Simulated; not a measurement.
Consider the cleavage of the Ge–B bond: `C[BH][GeH2][Cl]` + CH₃OH → `C[O][GeH2][Cl]` + `BC`.

Calculated with an electronic-structure code (gas phase, PBE0-D4/def2-TZVP geometries, no zero-point term in ΔE). CCSD(T)/CBS is the MP2 limit (def2-TZVPP, def2-QZVPP) plus CCSD(T) − MP2 in def2-TZVPP, frozen cores. This one scheme is used for every species. Functionals use def2-TZVPP. B3LYP here is the variant with VWN-RPA as its local correlation; programs differ in this. For Ge outer-core shells are correlated without core-valence functions, which leaves a few kJ/mol of doubt a bond. Scalar relativity is left out up to krypton. Each species was taken in one conformer, which may not be the lowest.

```tsv
level	ΔE (kcal/mol)
ωB97X-V	-6.5
PBE	-2.9
r2SCAN	-5.5
PBE0	-3.5
B3LYP	-6.2
MP2/def2-TZVPP	-7.6
CCSD/def2-TZVPP	-6.6
CCSD(T)/def2-TZVPP	-6.5
```

Q: What does CCSD(T)/CBS give? (Best estimate.)

A: Computed: -5.4 kcal/mol. The listed levels differ from it by -1.1, 2.5, -0.1, 1.9, -0.8, -2.2, -1.2, -1.1 kcal/mol.

Largest T1 diagnostic among the species: 0.011.

In def2-TZVPP, CCSD(T) changes the Hartree–Fock value by +4.0 kcal/mol (the triples alone add +0.1 kcal/mol) and MP2 changes it by +2.9 kcal/mol.

CCSD(T)/CBS has its own doubt, a few kJ/mol and more with outer-core shells, so smaller differences from it don't rank the levels.

Wall-clock times of runs on species here (6 to 10 atoms): PBE0-D4/def2-TZVPP single point (4 runs), 1.2 to 2.5 s each on 2 to 4 threads; CCSD(T)/def2-QZVPP single point (2 runs), 6.5 to 87 s each on 2 threads, plus one NVIDIA H100 GPU for one of the runs. They ran on AMD EPYC 7B13 or Arm Neoverse V2 (where recorded). Some hosts and some GPUs were shared with other jobs. The program was a development build.
